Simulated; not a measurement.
Computed order of ionisation of livermorium. At each step one electron was removed from each of the four highest sub-shells of the ion before, moves of one valence electron (up to charge 6) and the configuration listed by NIST were tried, and the lowest configuration was kept. All-electron calculation, Dirac Kohn-Sham, relativistic LDA (MacDonald-Vosko exchange, VWN5 correlation), spin-unpolarised, spherical densities, finite nucleus; Fermi nuclear charge, rms radius of each element as measured or else 0.836 A^(1/3) + 0.57 fm. Program: a radial shooting solver on a logarithmic mesh with Libxc functionals. Sub-shells are occupied by j as written (lower j first in brackets).

| species | lowest configuration found | margin to the next tried (eV) | IE (eV) |
|---|---|---|---|
| Lv14+ | [Rn] 5f14 6d(3/2: 2, 5/2: 0) | 60.396 | 244.59 |
| Lv15+ | [Rn] 5f14 6d(3/2: 1, 5/2: 0) | 61.349 | 264.35 |
| Lv16+ | [Rn] 5f14 | 62.311 | 347.68 |
| Lv17+ | [Hg] 5f14 6p(1/2: 2, 3/2: 3) | 61.379 | 370.05 |
| Lv18+ | [Hg] 5f14 6p(1/2: 2, 3/2: 2) | 64.551 | 392.66 |
| Lv19+ | [Hg] 5f14 6p(1/2: 2, 3/2: 1) | 67.854 | 415.47 |
| Lv20+ | [Hg] 5f14 6p(1/2: 2, 3/2: 0) | 71.308 | 513.39 |
| Lv21+ | [Hg] 5f(5/2: 6, 7/2: 7) 6p(1/2: 2, 3/2: 0) | 5.235 | 547.81 |
| Lv22+ | [Hg] 5f(5/2: 6, 7/2: 6) 6p(1/2: 2, 3/2: 0) | 0.569 | 578.57 |
| Lv23+ | [Hg] 5f(5/2: 6, 7/2: 6) 6p(1/2: 1, 3/2: 0) | 4.246 | 606.32 |
| Lv24+ | [Hg] 5f(5/2: 6, 7/2: 6) | 7.119 | 644.40 |
| Lv25+ | [Hg] 5f(5/2: 6, 7/2: 5) | 10.161 | 680.83 |
| Lv26+ | [Hg] 5f(5/2: 6, 7/2: 4) | 10.400 | 717.82 |
| Lv27+ | [Hg] 5f(5/2: 6, 7/2: 3) | 10.642 | 755.35 |

Spin polarisation and multiplet splitting are left out, so open shells lie too high by an amount that depends on their filling.

Time and hardware: 15 timed runs behind this needed 0.23 to 0.26 s of wall time each (median 0.24 s), on one thread (processor not recorded).
